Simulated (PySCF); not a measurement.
These 3 structures share the formula C7H13Ga. Computed with PySCF, PBE0-D3(BJ)/def2-SVP geometry optimisation, gas phase. Energies are electronic, without zero-point or thermal terms, for one conformer each. No frequencies were run at this level. Point groups hold within 0.08 Å.

Question: Order them by energy at this level, lowest first, and give relative energies in kcal/mol.
A. `[CH2:1]=[CH:2][CH2:3][Ga:4]1[CH2:5][CH2:6][CH2:7][CH2:8]1` with C1–C2–C3–Ga4 -83°, C2–C3–Ga4–C5 96°, C3–Ga4–C5–C6 -158°, Ga4–C5–C6–C7 -36°, C5–C6–C7–C8 52°, C6–C7–C8–Ga4 -36°
B. `[CH2:1]1[CH2:2][CH2:3][Ga:4]([CH:5]2[CH2:6][CH2:7]2)[CH2:8]1` with C3–Ga4–C5–C6 -141°, C8–C1–C2–C3 52°, C1–C2–C3–Ga4 -36°, C2–C3–Ga4–C5 -168°, Ga4–C5–C6–C7 -109°
C. `[CH2:1]1[CH2:2][GaH:3][C@@H:4]([CH:5]2[CH2:6][CH2:7]2)[CH2:8]1` with Ga3–C4–C5–C6 73°, C8–C1–C2–Ga3 37°, C1–C2–Ga3–C4 -13°, C2–Ga3–C4–C5 -140°, C4–C5–C6–C7 113°

Answer: A (0.0), B (2.5), C (8.3).

As drawn, the lowest has a C=C bond outside aromatic rings, which the highest lacks; the highest has a three-membered ring, which the lowest lacks.

| SMILES | E (Eh) | E rel (kcal/mol) | dipole (D) | point group | A, B, C (MHz) |
| --- | --- | --- | --- | --- | --- |
| C=C[CH2][Ga]1[CH2]CC[CH2]1 | -2198.38067 | 0.0 | 0.66 | C1 | 2896, 956.4, 895.6 |
| C1C[CH2][Ga]([CH]2CC2)[CH2]1 | -2198.37664 | 2.5 | 0.82 | C1 | 3858, 906.5, 801.2 |
| C1[CH2][GaH][C@@H](C2CC2)C1 | -2198.36743 | 8.3 | 0.28 | C1 | 2457, 1033, 816.4 |

Timing: 3 timed runs behind this (PBE0-D3(BJ)/def2-SVP geometry optimisation; inputs of 21 atoms) needed 2.4 to 17 min of wall time each, on one thread of AMD EPYC 7R43 or Arm Neoverse N1 (where recorded). Some hosts were shared, so the times are rough.
